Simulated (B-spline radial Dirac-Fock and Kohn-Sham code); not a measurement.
Compton profile of At⁸⁺

System: the At⁸⁺ ion in the configuration [Xe] 4f14 5d9.

Model: the impulse approximation on Dirac-Fock densities. Program: a B-spline atomic structure program. pz is in atomic units of momentum; subshell profiles are per electron, for a selection of subshells; open shells are spread over both j values by their weights.

```csv
pz,J total,J 2p3/2,J 3p1/2,J 4f5/2,J 5d5/2
0,6.461,0.0167,0.0383,0.0556,0.179
0.3,6.435,0.0167,0.0383,0.0556,0.179
0.4,6.414,0.0167,0.0383,0.0556,0.179
0.5,6.387,0.0167,0.0383,0.0556,0.179
0.6,6.354,0.0167,0.0383,0.0556,0.179
0.8,6.262,0.0167,0.0383,0.0556,0.178
1,6.135,0.0167,0.0383,0.0556,0.177
1.2,5.967,0.0167,0.0383,0.0556,0.173
1.4,5.757,0.0167,0.0383,0.0556,0.167
1.6,5.507,0.0167,0.0383,0.0556,0.157
1.8,5.227,0.0167,0.0382,0.0556,0.145
2,4.928,0.0167,0.0382,0.0556,0.131
2.5,4.186,0.0167,0.0381,0.0554,0.0902
3,3.571,0.0167,0.0380,0.0551,0.0541
4,2.825,0.0167,0.0374,0.0531,0.0152
5,2.397,0.0166,0.0364,0.0489,0.00630
7,1.682,0.0165,0.0326,0.0361,0.00531
10,0.9624,0.0161,0.0235,0.0179,0.00183
15,0.4746,0.0147,0.00914,0.00429,0.000360
20,0.2685,0.0122,0.00282,0.000990,0.000322
30,0.1057,0.00695,0.00141,6.67e-05,0.000100
40,0.04997,0.00336,0.00114,6.68e-06,2.24e-05
60,0.01617,0.000709,0.000374,< 1e-6,1.44e-06
100,0.003601,4.78e-05,4.00e-05,< 1e-6,< 1e-6
```

J(0) = 6.461. The 5d5/2 subshell gives the largest part, 15 %.

Mean momentum ⟨p⟩ by subshell (a.u.): 1s1/2 96.3, 2s1/2 34.3, 2p1/2 44.8, 2p3/2 37.7, 3s1/2 17.2, 3p1/2 20.5, 3p3/2 18.3, 3d3/2 22.1, 3d5/2 21.4, 4s1/2 9.05, 4p1/2 10.2, 4p3/2 9.28, 4d3/2 10.4, 4d5/2 10.1, 4f5/2 10.8, 4f7/2 10.6, 5s1/2 4.19, 5p1/2 4.50, 5p3/2 4.11, 5d3/2 4.11, 5d5/2 3.99.

Values without a named source are computed, but for edge energies of neutral atoms, which are taken from tables.
